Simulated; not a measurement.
The same redistribution along the group B, Al, Ga, In.

Computed with an electronic-structure code on PBE0-D4/def2-TZVP structures; ΔE is electronic, products minus reactants. CCSD(T)/CBS is the MP2 limit (def2-TZVPP, def2-QZVPP) plus CCSD(T) − MP2 in def2-TZVPP, frozen cores. DFT in def2-TZVPP. def2 core potentials past Kr. For Ga, In outer-core shells are correlated without core-valence functions, which leaves a few kJ/mol of doubt a bond. Scalar relativity is left out up to krypton. Each species was taken in one conformer, which may not be the lowest.

| reaction | MP2/CBS(def2) (kcal/mol) | ωB97X-V (kcal/mol) | PBE0-D4 (kcal/mol) |
| --- | --- | --- | --- |
| `[SiH3]OB(Cl)Cl` + `CO[Si](N)(O)[SiH3]` → `COB(Cl)Cl` + `N[Si](O)([SiH3])O[SiH3]` | -5.3 | -4.9 | -5.1 |
| `[SiH3][O][Al]([Cl])[Cl]` + `CO[Si](N)(O)[SiH3]` → `C[O][Al]([Cl])[Cl]` + `N[Si](O)([SiH3])O[SiH3]` | 1.5 | 1.4 | 1.2 |
| `[SiH3][O][Ga]([Cl])[Cl]` + `CO[Si](N)(O)[SiH3]` → `C[O][Ga]([Cl])[Cl]` + `N[Si](O)([SiH3])O[SiH3]` | -0.9 | -0.6 | -0.9 |
| `[SiH3][O][In]([Cl])[Cl]` + `CO[Si](N)(O)[SiH3]` → `C[O][In]([Cl])[Cl]` + `N[Si](O)([SiH3])O[SiH3]` | 0.3 | 0.2 | -0.3 |

Task: Give the CCSD(T)/CBS values in the same order. (Estimate.)

Result: Computed: -5.2, 1.5, -1.0, 0.1 kcal/mol.

Largest T1 diagnostic: 0.015, for `C[O][In]([Cl])[Cl]`.

Wall times of runs on species here: PBE0-D4/def2-TZVP vibrational analysis (8 runs), 37 s to 2.7 min each. They ran on 2 to 4 threads of various AMD EPYC, Arm Neoverse and Intel Xeon processors (where recorded), plus one NVIDIA H100 GPU for one of the runs. Some shared hosts and GPUs; development build.
